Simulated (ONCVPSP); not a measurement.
# Logarithmic derivatives: copper, ONCV

```json
{
  "Element": "Cu (Z = 29)",
  "Generator": "ONCVPSP 4.0.1",
  "Type": "optimised norm-conserving Vanderbilt (ONCV)",
  "Functional": "PBEsol",
  "Relativity": "scalar-relativistic",
  "Frozen core": "[Ne]",
  "Valence charge": "19",
  "Reference configuration": "3s2 3p6 3d10 4s1",
  "Partial waves": "3s+4s: rc 1.20 bohr, ncon 4, nbas 7, qcut 11 1/bohr, 2 projectors; 3p: rc 0.75 bohr, ncon 4, nbas 8, qcut 9.6 1/bohr, 1 projector; 3d: rc 1.55 bohr, ncon 3, nbas 7, qcut 9.6 1/bohr, 2 projectors, debl 3.3 Ha",
  "Local potential": "polynomial inside 0.75 bohr (lpopt 5, dvloc0 0 Ha)",
  "Core correction": "Teter function fitted to the true core (icmod 2), fcfact 0.55"
}
```

The phase is arctan(r·R′/R) of the radial function R(r), unwrapped; energies in Ha, scanned from -6 to 5 Ha. A pole is an energy at which the radial function vanishes at the test radius. The pseudo phase is shifted by a multiple of π to meet the all-electron one at the reference energy, and phase errors are pseudo minus all-electron; the curves can meet again beyond the range given. Levels narrower than the energy grid can be missing from the lists of poles.

**Question.** For each channel, where are the poles, and over which energies does the pseudopotential scatter like the atom?

**Answer.**

```json
{"channel": "s", "radius (bohr)": "1.21", "reference energy (Ha)": "-0.17", "poles, all-electron": "-3.50", "poles, pseudo": "-3.50", "unbroken range about the reference energy with phases within 0.05 rad": "the whole range", "phase error 1 Ha above the reference energy (rad)": "-0.000"}
{"channel": "p", "radius (bohr)": "0.76", "reference energy (Ha)": "-2.65", "poles, all-electron": "none", "poles, pseudo": "4.83", "unbroken range about the reference energy with phases within 0.05 rad": "the whole range", "phase error 1 Ha above the reference energy (rad)": "-0.000"}
{"channel": "d", "radius (bohr)": "1.57", "reference energy (Ha)": "-0.19", "poles, all-electron": "0.23", "poles, pseudo": "0.23", "unbroken range about the reference energy with phases within 0.05 rad": "the whole range", "phase error 1 Ha above the reference energy (rad)": "-0.000"}
```

Phases in the d channel:

| E (Ha) | all-electron | pseudo |
| --- | --- | --- |
| -5.96 | 1.351 | 1.351 |
| -5.68 | 1.345 | 1.345 |
| -5.40 | 1.338 | 1.338 |
| -5.12 | 1.331 | 1.330 |
| -4.84 | 1.323 | 1.322 |
| -4.56 | 1.313 | 1.313 |
| -4.28 | 1.303 | 1.303 |
| -4.00 | 1.292 | 1.292 |
| -3.72 | 1.279 | 1.279 |
| -3.44 | 1.265 | 1.264 |
| -3.16 | 1.248 | 1.247 |
| -2.88 | 1.228 | 1.227 |
| -2.60 | 1.203 | 1.203 |
| -2.32 | 1.173 | 1.173 |
| -2.04 | 1.134 | 1.134 |
| -1.76 | 1.082 | 1.082 |
| -1.48 | 1.006 | 1.006 |
| -1.20 | 0.883 | 0.883 |
| -0.92 | 0.649 | 0.649 |
| -0.64 | 0.114 | 0.113 |
| -0.36 | -0.774 | -0.774 |
| -0.08 | -1.309 | -1.309 |
| 0.20 | -1.556 | -1.556 |
| 0.48 | -1.704 | -1.704 |
| 0.76 | -1.820 | -1.820 |
| 1.04 | -1.932 | -1.932 |
| 1.32 | -2.061 | -2.061 |
| 1.60 | -2.229 | -2.229 |
| 1.88 | -2.473 | -2.473 |
| 2.16 | -2.830 | -2.830 |
| 2.44 | -3.279 | -3.279 |
| 2.72 | -3.688 | -3.689 |
| 3.00 | -3.976 | -3.977 |
| 3.28 | -4.164 | -4.164 |
| 3.56 | -4.290 | -4.290 |
| 3.84 | -4.379 | -4.379 |
| 4.12 | -4.445 | -4.445 |
| 4.40 | -4.496 | -4.495 |
| 4.68 | -4.537 | -4.536 |
| 4.96 | -4.571 | -4.570 |

The ONCVPSP run behind this took 2.6 s of wall time on one thread (processor not recorded).
